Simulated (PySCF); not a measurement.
Molfile (atoms numbered from 1):
```
C4H8F2O2
     RDKit          3D

 16 15  0  0  0  0  0  0  0  0999 V2000
   -0.2830    1.8125    0.7714 C   0  0  0  0  0  0  0  0  0  0  0  0
    0.0901    0.4277    0.3191 C   0  0  0  0  0  0  0  0  0  0  0  0
    1.4074    0.4657   -0.1523 O   0  0  0  0  0  0  0  0  0  0  0  0
    1.8971   -0.7167   -0.6421 C   0  0  0  0  0  0  0  0  0  0  0  0
    1.9075   -1.6852    0.3285 F   0  0  0  0  0  0  0  0  0  0  0  0
   -0.7608   -0.0031   -0.7223 O   0  0  0  0  0  0  0  0  0  0  0  0
   -1.6127   -1.0248   -0.4088 C   0  0  0  0  0  0  0  0  0  0  0  0
   -2.6258   -0.5897    0.4035 F   0  0  0  0  0  0  0  0  0  0  0  0
   -1.3093    1.8033    1.1610 H   0  0  0  0  0  0  0  0  0  0  0  0
    0.4068    2.1571    1.5537 H   0  0  0  0  0  0  0  0  0  0  0  0
   -0.2280    2.5000   -0.0844 H   0  0  0  0  0  0  0  0  0  0  0  0
    0.0188   -0.2994    1.1510 H   0  0  0  0  0  0  0  0  0  0  0  0
    1.2847   -1.0980   -1.4779 H   0  0  0  0  0  0  0  0  0  0  0  0
    2.9313   -0.5241   -0.9637 H   0  0  0  0  0  0  0  0  0  0  0  0
   -1.0910   -1.8413    0.1276 H   0  0  0  0  0  0  0  0  0  0  0  0
   -2.0501   -1.3875   -1.3518 H   0  0  0  0  0  0  0  0  0  0  0  0
  1  2  1  0
  2  3  1  0
  3  4  1  0
  4  5  1  0
  2  6  1  0
  6  7  1  0
  7  8  1  0
  1  9  1  0
  1 10  1  0
  1 11  1  0
  2 12  1  0
  4 13  1  0
  4 14  1  0
  7 15  1  0
  7 16  1  0
M  END
```

Geometry: PBE0-D3(BJ)/def2-SVP; GIAO shifts from PySCF 2.14.0 with density-fitted response routines, gas phase, non-relativistic, averaged over equivalent atoms.

At B97-2/pcSseg-1 (176 basis functions, 36 s wall time on 1 thread of an Arm Neoverse N1, shared host):
```
     atoms  δ (ppm)
     C4/C7    100.4
        C2     98.0
        C1     24.0
     O3/O6    124.8
     F5/F8   -172.2
   H14/H16     5.33
   H13/H15     5.29
       H12     4.98
H9/H10/H11     1.51
```

Shifts are taken against calculated references (same method and geometry level): ¹³C (183.69 ppm) and ¹H (31.38 ppm) vs TMS; H2O for ¹⁷O (331.62 ppm); ¹⁹F (178.12 ppm) vs CFCl3.

Q: Estimate the result of repeating the calculation with PBE0/pcSseg-1.

A: 
```json
{"atoms": "C4/C7", "δ at PBE0/pcSseg-1": "101.5", "change": "+1.1"}
{"atoms": "C2", "δ at PBE0/pcSseg-1": "98.9", "change": "+0.9"}
{"atoms": "C1", "δ at PBE0/pcSseg-1": "24.0", "change": "+0.0"}
{"atoms": "O3/O6", "δ at PBE0/pcSseg-1": "127.7", "change": "+2.9"}
{"atoms": "F5/F8", "δ at PBE0/pcSseg-1": "-173.7", "change": "-1.5"}
{"atoms": "H14/H16", "δ at PBE0/pcSseg-1": "5.34", "change": "+0.01"}
{"atoms": "H13/H15", "δ at PBE0/pcSseg-1": "5.29", "change": "+0.00"}
{"atoms": "H12", "δ at PBE0/pcSseg-1": "4.97", "change": "-0.01"}
{"atoms": "H9/H10/H11", "δ at PBE0/pcSseg-1": "1.51", "change": "+0.00"}
```

δ = σ(ref) − σ, references computed at the same level: ¹³C (184.41 ppm) and ¹H (31.27 ppm) vs TMS; ¹⁷O (334.56 ppm) vs H2O; ¹⁹F (177.25 ppm) against CFCl3.

The largest change is at O3/O6 (ether oxygen). Cost: 176 basis functions, 43 s wall time on 1 thread of an Arm Neoverse N1, shared host. The order of the carbon signals is the same at both levels.

Unscaled 19F shifts against computed CFCl3 carry errors that often reach 10 to 50 ppm. Experimental scales use liquid or dissolved standards, which lie at an offset from isolated H2O (liquid H2O: subtract about 36 ppm).
